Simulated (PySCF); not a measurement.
Löwdin shares of the frontier orbitals

Species: C5H9NO.
Z-matrix (Å and degrees, PBE0-D3(BJ)/def2-SVP geometry), rows numbered from 1:
```
C 
N   1  1.4403
C   2  1.4412  1  118.11
C   2  1.3450  1  120.00  3  -170.21
C   4  1.3650  2  127.99  1    -1.72
C   5  1.4526  4  118.39  2  -178.49
O   6  1.2163  5  125.67  4     0.33
H   1  1.1052  2  111.94  3   100.69
H   1  1.1012  2  110.38  3  -139.06
H   1  1.0978  2  109.69  3   -19.82
H   3  1.1023  2  110.90  1    56.13
H   3  1.0977  2  109.56  1   175.47
H   3  1.1053  2  112.00  1   -64.65
H   4  1.0960  2  115.74  1   178.85
H   5  1.0914  4  122.99  2     2.18
H   6  1.1209  5  114.39  4  -179.43
```

Level of theory: TDDFT PBE0/def2-SVPD, vertical, gas phase, core orbitals frozen in the response (PySCF 2.14.0, density-fitted response routines).

Kohn–Sham orbitals with the atoms that hold most of them (Löwdin shares over 4%, at most four atoms; ? is withheld):

```
orbital  ε (eV)                            atoms
 HOMO-3  -10.50  C5 22%, O7 19%, C4 17%, H15 14%
 HOMO-2   -9.23    N2 24%, C4 21%, O7 13%, C1 8%
 HOMO-1   -6.74                                ?
   HOMO   -6.19   C5 30%, N2 24%, O7 14%, C4 10%
   LUMO   -0.93                                ?
 LUMO+1    0.33  C3 22%, C1 20%, H10 10%, H11 9%
 LUMO+2    1.06  H15 13%, C3 13%, C1 10%, H9 10%
```

(1) Which atoms hold the HOMO-1, and with what shares?

(2) Which atoms hold the LUMO, and with what shares?

(3) How does S1 compare with the orbital gap of 5.26 eV?

(4) Give energy, strength and leading configuration of S1, S2, S3 and S5, and follow the Löwdin shares of the leading atoms from the occupied to the empty orbital.

Results:

(1) O7 (bonded to C) 64%; C6 (bonded to C, O and H) 16%; H16 (bonded to C) 9%; C5 (bonded to 2 C and H) 8%. By element: oxygen 64%, carbon 23% or more, hydrogen 9% or more.

(2) C6 (bonded to C, O and H) 23%; C4 (bonded to C, N and H) 22%; O7 (bonded to C) 17%; N2 (bonded to 3 C) 13%. By element: carbon 46% or more, oxygen 17%, nitrogen 13%.

(3) S1 is at 3.91 eV (f = 0.0005), 1.35 eV below the gap, made of HOMO-1→LUMO (97%). Its leading pair isn't HOMO and LUMO; the energies of that pair differ by 5.81 eV. 

(4) 
- S1 (3.91 eV, f 0.0005), HOMO-1→LUMO (97%): O7 64% → 17%, C6 16% → 23%, C4 at most 4% → 22%
- S2 (4.80 eV, f 0.479), HOMO→LUMO (97%): C5 30% → at most 13%, N2 24% → 13%, C6 at most 11% → 23%, C4 10% → 22%
- S3 (5.50 eV, f 0.028), HOMO→LUMO+1 (98%): C5 30% → at most 9%, N2 24% → at most 9%, C3 at most 11% → 22%, C1 at most 11% → 20%
- S5 (6.36 eV, f 0.011), HOMO-1→LUMO+1 (97%): O7 64% → at most 9%, C6 16% → at most 9%, C3 at most 4% → 22%, C1 at most 4% → 20%

Löwdin shares depend on the basis, the more so with diffuse functions.

One conformer stands for the species.

Time and hardware: the TDDFT PBE0/def2-SVPD run behind this (16 atoms in its input) took 1.8 min on one thread (processor not recorded).
